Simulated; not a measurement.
PBE against CCSD(T) for [Li(OH)]+. Each level is taken at its own relaxed geometries (where no basis is named, def2-TZVP; correlated levels with the program's default frozen cores; DFT functionals carry a dispersion term only where D3 is named; B3LYP without a tag has the VWN-RPA local term).

The structure compared is the lowest at CCSD(T) among those that both levels reach and that pass the checks made (modes over 15 cm⁻¹, clear bonding, no singlet with degenerate open orbitals and, where defined, T1 under 0.022 for singlets or 0.03 for open shells and <S²> within 0.1 of the pure value). Its geometry at PBE:

```xyz
3

Li    -1.0193    -0.8928    -0.7812
O      0.2562     0.2914    -0.0040
H      0.7631     0.6014     0.7852
```
Charge +1, spin multiplicity 2.

```csv
quantity,B3LYP/6-31G*,PBE,r2SCAN,B3LYP (VWN5),PBE0,MP2/6-31G*,CCSD(T)
mean O–H bond of the doublet (Å),0.986,0.988,0.977,0.980,0.976,0.984,?
mean O–Li bond of the doublet (Å),1.918,1.906,1.904,1.887,1.888,1.942,?
highest mode of the doublet (cm⁻¹),3630,3572,3688,3658,3721,3700,?
harmonic zero-point energy of the doublet (kcal/mol),6.37,6.14,6.19,6.23,6.34,6.41,?
```

Question: Estimate the withheld CCSD(T) values from the levels shown.

Answer: 
- mean O–H bond of the doublet (Å), CCSD(T): 0.978
- mean O–Li bond of the doublet (Å), CCSD(T): 1.903
- highest mode of the doublet (cm⁻¹), CCSD(T): 3700
- harmonic zero-point energy of the doublet (kcal/mol), CCSD(T): 6.29

PBE − CCSD(T): mean O–H bond of the doublet (Å) +0.010; mean O–Li bond of the doublet (Å) +0.003; highest mode of the doublet (cm⁻¹) -128; harmonic zero-point energy of the doublet (kcal/mol) -0.15.

Open shells are unrestricted. CCSD(T) started from a stationary point reached with PBE0/def2-TZVP. Only some starts were tried; other isomers or loose complexes may lie lower. Multiplicity 4 is left out (a mode under 15 cm⁻¹ at CCSD(T)). Modes are matched by rank, not by symmetry. The multiplicity alone is fixed; the levels may sit in different spatial states. 

CCSD(T) is a level with limits of its own, so these are differences from it and not errors. Differences are taken before rounding.
Like structures have the same bonds, angles within 12° and torsions within 30°; open shells and d-metal species must also agree within 0.045 Å and 12 % in the top mode, and such a diatomic may not be both longer by over 0.015 Å and stiffer by over 3 % at one level, to screen out the grossest mismatches of electronic state.
MP2/6-31G*, CCSD(T): Frozen core orbitals: 1, fewer than the noble-gas cores hold.
Bonds are judged by distance (1.2 times the sum of covalent radii, 1.32 for bridging hydrogen, 1.5 where pieces are held stiffly; atoms across a flat four-ring of two O, N, S or halogen bridges, and doubly bridged s-block atoms, are not joined).
